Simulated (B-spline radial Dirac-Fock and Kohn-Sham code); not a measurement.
# Photoelectron lines of Co⁺ at He II (40.81 eV)

System: the Co⁺ ion in the configuration [Ar] 3d7 4p1 (not the ground configuration).

Input of the calculation (task.json; shells as n, l, electrons):

```json
{"items": [{
  "Z": 27,
  "q": 1,
  "cfg": [[1, 0, 2], [2, 0, 2], [2, 1, 6], [3, 0, 2], [3, 1, 6], [3, 2, 7], [4, 1, 1]],
  "A": 59,
  "rrms": 3.7875,
  "do": ["binding", "quiet", "photo", "scan"],
  "hv": [40.81, 60, 80, 81.6, 90.8, 143.0, 1010.0, 4000, 4600.0, 12000, 13600.0, 30000, 150000, 184000.0, 187000.0, 200000]
}]}
```

Launch: `python xray_run.py task.json out`

Method: the independent-particle Dirac-Slater model, thresholds from Dirac-Fock. Computed with a radial finite-basis atomic code. The asymmetry parameter β is from the dipole term alone. Kinetic energies are from the vacuum level. Open shells are spread statistically over j, without multiplet splitting.

The last column is dσ/dΩ = σ/(4π) · [1 − (β/2) P₂(cos θ)] at θ = 90° from the beam of unpolarised light.

| subshell | electrons | binding (eV) | kinetic (eV) | σ (kb) | β | dσ/dΩ (kb/sr) |
| --- | --- | --- | --- | --- | --- | --- |
| M4 (3d3/2) | 2.8 | 23.87 | 16.94 | 3410 | 0.07 | 276 |
| M5 (3d5/2) | 4.2 | 23.65 | 17.16 | ? | ? | ? |
| N2 (4p1/2) | 0.33 | 10.61 | 30.20 | 8.91 | 0.08 | 0.723 |
| N3 (4p3/2) | 0.67 | 10.54 | 30.27 | 17.6 | -0.03 | 1.39 |

Q: What are σ and β for M5 (3d5/2)?

A: σ = 5190 kb, the largest of all subshells and 60 % of the total, and β = 0.07, which gives dσ/dΩ = 420 kb/sr.

At such low photon energies correlation between channels can change these cross sections by tens of per cent.
